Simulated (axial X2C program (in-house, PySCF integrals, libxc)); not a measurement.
## LrSH⁺: the levels of the configuration d0 s1 p(π)0

Calculated with an axial X2C code built on PySCF integrals: two-component X2C with atomic mean-field Coulomb and Gaunt terms, basis Lr dyall-v3z, S dyall-v3z, H dyall-v3z (cores contracted in-house). Orbitals come from Hartree–Fock averaged over the configuration Lr d0 s1 p(π)0; CI then distributes these electrons over the d, s, p(π) shells of Lr.

Lr–S–H held linear, bonds 2.391 and 1.340 Å (the second held) (near the minimum of the configuration average).

Active spinors (ω > 0):

```json
{"shell": "d", "ω": "1/2", "ε (eV)": "-3.50", "character": "62% Lr d, 34% Lr p"}
{"shell": "d", "ω": "3/2", "ε (eV)": "-2.97", "character": "99% Lr d"}
{"shell": "d", "ω": "1/2", "ε (eV)": "-2.94", "character": "64% Lr d, 27% Lr p, 3% S d"}
{"shell": "d", "ω": "3/2", "ε (eV)": "-2.77", "character": "71% Lr d, 21% Lr p, 3% S p"}
{"shell": "d", "ω": "5/2", "ε (eV)": "-2.75", "character": "99% Lr d"}
{"shell": "s", "ω": "1/2", "ε (eV)": "-9.30", "character": "73% Lr s, 12% Lr p, 9% Lr d"}
{"shell": "p(π)", "ω": "1/2", "ε (eV)": "-2.07", "character": "56% Lr p, 22% Lr d, 6% Lr f"}
{"shell": "p(π)", "ω": "3/2", "ε (eV)": "-1.88", "character": "68% Lr p, 16% Lr d, 5% Lr f"}
```

Lowest levels of this model:

```json
{"Ω": "1/2", "energy (cm⁻¹)": "0", "g∥": "1.99", "configuration": "100% s1"}
{"Ω": "3/2", "energy (cm⁻¹)": "19613", "g∥": "2.06", "configuration": "100% d1"}
{"Ω": "1/2", "energy (cm⁻¹)": "19870", "g∥": "0.90", "configuration": "100% d1"}
{"Ω": "5/2", "energy (cm⁻¹)": "22258", "g∥": "6.00", "configuration": "100% d1"}
{"Ω": "1/2", "energy (cm⁻¹)": "25660", "g∥": "1.09", "configuration": "100% d1"}
```

g∥ is the magnitude of 2⟨Lz + ge Sz⟩ for the +Ω component.

(1) From Ω and g∥ of the lowest level, whose 2⟨Lz + ge Sz⟩ is positive, find ⟨Sz⟩ and ⟨Lz⟩ (ge = 2.0023).

Occupations of the active spinors in the lowest level by ω, shell by shell in order of energy: -5/2: 0.00; -3/2: 0.00 0.00 0.00; -1/2: 0.00 0.00 0.00 0.00; 1/2: 0.00 0.00 1.00 0.00; 3/2: 0.00 0.00 0.00; 5/2: 0.00. The leading determinant has weight 1.00 among 4.

This point took 4.1 s on 1 thread of Arm Neoverse N1, with other jobs on the host.

There is no dynamic correlation: spin–orbit spacings and, for f shells, spacings inside one term are the most reliable numbers, splittings between terms come out too wide, and energies between configurations are not reliable, so the lowest level need not be the ground state of the molecule. For d shells the ligand-field splittings (σ, π, δ) and their order can be off by a thousand cm⁻¹ or more. At most 6 roots were kept for each Ω > 0 (twice that for Ω = 0) within 3.2 eV of the lowest, so higher up levels can be missing between those listed; levels with Ω > 0 are doubly degenerate and listed once, Ω = 0 levels singly. Some active spinors are only partly of the character that their shell is named for, so the shell names and counts are nominal. States that fill the shells left empty in the average are placed too high. The molecule was held linear; bending was not examined. Hydrosulfides and their kin are strongly bent in nature, so this linear model does not describe the real molecule.

Answers

(1) Ω = ⟨Lz⟩ + ⟨Sz⟩ = 1/2 and ⟨Lz⟩ + ge⟨Sz⟩ = 0.995, so ⟨Sz⟩ = 0.49 and ⟨Lz⟩ = 0.01.
